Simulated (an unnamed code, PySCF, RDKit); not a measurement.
Constitutional and geometric isomers with formula C3H7N. Gas-phase values, no solvent. One relaxed conformer stands for each flexible species; it need not be the lowest. Strings in code marks are SMILES.

Quantity: electronic energy of isomers of C3H7N relative to `CC(C)=N`, in kcal/mol. Force-field values (RDKit) are differences of steric energies, which aren't made for comparing isomers with other bonds.

Level 1: frozen-core CCSD(T)/cc-pVDZ // PBE0-D3(BJ)/def2-TZVP (unnamed code)
Level 2: PBE-D3(BJ)/def2-TZVP // PBE0-D3(BJ)/def2-TZVP (PySCF)
Level 3: MMFF94, relaxed from the DFT geometry (RDKit)
Level 4: UFF, relaxed from the DFT geometry (RDKit)

| species | level 1 | level 2 | level 3 | level 4 |
|---|---|---|---|---|
| `C/C=C\N` | ___ | 5.62 | ___ | -0.83 |
| `C=NCC` (C–N–C–C torsion 121°) | 11.1 | 12.9 | ___ | -2.41 |
| `C=CNC` (C–C–N–C torsion 152°) | 17.3 | 13.3 | -11.0 | -2.57 |
| `C=CCN` | 15.1 | 14.1 | -21.8 | -1.06 |
| `C=C(C)N` | ___ | ___ | -12.6 | -0.69 |

### Question
Complete the blanks.

### Answer

- `C/C=C\N`, level 1: 10.5
- `C/C=C\N`, level 3: -10.6
- `C=NCC` (C–N–C–C torsion 121°), level 3: -5.38
- `C=C(C)N`, level 1: 7.52
- `C=C(C)N`, level 2: 3.18
